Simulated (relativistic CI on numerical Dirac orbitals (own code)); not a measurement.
Calculated at this level of theory: Dirac-Coulomb-Breit CI, KLI orbitals optimised for each configuration, QED by a radiative potential, unscaled Slater integrals (own radial code, finite nucleus).

The strongest absorption lines from the ground level of an ion, among the configurations computed and to levels below about 2270 eV (vacuum wavelength in Å, gf): 5.8883 (0.56), 5.9285 (2.2), 8.2028 (2.2), 8.2133 (2.3), 8.2277 (3.6), 8.8777 (0.94), 22.456 (2.9), 22.740 (1.4).

(1) Which ion is it?
A. Lv⁷⁹⁺
B. Lv⁸¹⁺
C. Mt⁷⁴⁺
D. Lv⁸³⁺

Answers

(1) B. Lv⁸¹⁺ has 35 electrons and the ground level 4s²4p⁵ ²P°3/2; the strongest line goes to 4s²4p⁴4d ²D5/2. The pattern of lines fixes the number of electrons, and along that sequence the line energies rise steadily with the charge (about as its square where n changes within one kind of shell, about linearly where n is kept but much faster in heavy ions where fine structure, which grows about as Z⁴, sets the gap, and irregularly where shells cross), which fixes Z. Configurations outside the model, such as inner-shell arrays, can give stronger lines. At this charge energies of transitions that change n are usually good to better than 1 %, and those within a shell (Δn = 0) to a few per cent.

LS names give the leading component of a level, which can be under half, so a name can repeat, a term be missing and a line seem to break the LS rules.

Cost: the calculation behind this needed 2.7 s on one thread of Arm Neoverse N1. The host was shared with other jobs, which can slow a run.
